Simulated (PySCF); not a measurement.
Start geometry of `CN1CCN(C)C1=O` (DMI[e]) from GFN2-xTB (Å):
```
atom  x, y, z in Å
C1    -2.4012   -0.6296    0.4282
N2    -1.0928   -0.2354   -0.0092
C3    -0.8224    1.1105   -0.4553
C4     0.7014    1.1038   -0.6350
N5     1.1067   -0.0407    0.1457
C6     2.4623   -0.5106    0.1324
C7     0.0460   -0.8637    0.4247
O8     0.1043   -1.9486    0.9578
H9    -3.0936   -0.6387   -0.4159
H10   -2.7872    0.0473    1.1986
H11   -2.3162   -1.6328    0.8420
H12   -1.3550    1.3247   -1.3865
H13   -1.1375    1.8442    0.3012
H14    1.1752    2.0157   -0.2603
H15    0.9810    0.9759   -1.6910
H16    2.8198   -0.6748   -0.8903
H17    3.1157    0.2123    0.6251
H18    2.4848   -1.4531    0.6763
```

Task: What comes out of this run: PBE0-D3(BJ)/def2-SVP geometry optimisation, gas phase in PySCF?

Result: 
```
atom  x, y, z in Å
C1    -2.4045   -0.5744    0.3248
N2    -1.1023   -0.1337   -0.0710
C3    -0.8257    1.2273   -0.4500
C4     0.6875    1.1971   -0.6811
N5     1.0977    0.0871    0.1387
C6     2.4499   -0.3770    0.1902
C7     0.0378   -0.7607    0.3912
O8     0.0969   -1.8504    0.9190
H9    -3.1023   -0.5781   -0.5283
H10   -2.8347    0.0624    1.1215
H11   -2.3067   -1.5984    0.7101
H12   -1.3823    1.5271   -1.3522
H13   -1.0956    1.9335    0.3617
H14    1.1767    2.1371   -0.3800
H15    0.9291    1.0196   -1.7491
H16    2.8597   -0.5784   -0.8181
H17    3.1050    0.3558    0.6889
H18    2.4592   -1.3131    0.7648
```

The energy falls by 3.9 kJ/mol over 4 energy and gradient evaluations, the largest force component goes from 0.0115 to 2.3e-04 Eh/bohr, and the atoms move by 0.071 Å rms after alignment. Among the bonds, N2–C7, C1–H9, C1–H10, C1–H11, C6–H16, C6–H17 and C6–H18 change most and about equally (+0.010 to +0.011 Å). Bonds longer at the end by more than 0.005 Å: 12 of 18; shorter: 0. Rotational constants go from 3391, 2022, 1313 to 3375, 2025, 1314 MHz. The orientation of the end geometry is arbitrary; only internal coordinates are fixed.

The run used 162 basis functions and 27 SCF cycles in all.

PBE0-D3(BJ)/def2-SVP frequencies: not computed here. One conformer, not necessarily the lowest.

The PBE0-D3(BJ)/def2-SVP geometry optimisation behind this (18 atoms in its input) took 54 s on one thread (processor not recorded).
